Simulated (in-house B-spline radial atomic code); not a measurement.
Configurations of the plutonium ion Pu⁸⁺, with energies counted from [Xe] 4f14 5d10 (5f5/2)3 6s2 (6p1/2)2 (6p3/2)1. Computed with a B-spline radial code for spherical atoms: Dirac-Hartree-Fock, average of each configuration as written, Fermi nucleus of rms radius 5.8948 fm. Energies include first-order Breit, QED and recoil terms.

Occupations are held fixed; configurations that lie above the ionisation limit could autoionise.

```csv
configuration,E - E(ref) (eV),highest orbital,its <r> (bohr)
[Xe] 4f14 5d10 (5f5/2)3 6s2 (6p1/2)1 (6p3/2)2,14.189,5f5/2,1.094
[Xe] 4f14 5d10 (5f5/2)2 (5f7/2)1 6s2 (6p1/2)1 (6p3/2)2,16.127,5f7/2,1.112
[Xe] 4f14 5d10 (5f5/2)1 (5f7/2)1 6s2 (6p1/2)2 (6p3/2)1 9s1,81.758,9s1/2,5.734
[Xe] 4f14 5d10 (5f5/2)3 6s2 (6p3/2)2 8s1,100.68,8s1/2,3.95
```

**Question.** Order these further configurations by energy, lowest first.
A. [Xe] 4f14 5d10 (5f5/2)2 (5f7/2)1 6s2 (6p3/2)3
B. [Xe] 4f14 5d10 (5f5/2)2 (5f7/2)1 6s2 (6p1/2)2 (6p3/2)1
C. [Xe] 4f14 (5d3/2)3 (5d5/2)6 (5f5/2)2 (5f7/2)1 6s2 (6p1/2)1 (6p3/2)2 (10g7/2)1
D. [Xe] 4f14 5d10 (5f5/2)2 6s2 (6p1/2)2 (6p3/2)1 (7g7/2)1

**Answer.** B (2.4031 eV), A (31.096 eV), D (87.719 eV), C (238.8 eV).

Run times: 9 timed runs behind this needed 1.3 to 1.8 s of wall time each (median 1.3 s), on one thread (processor not recorded).
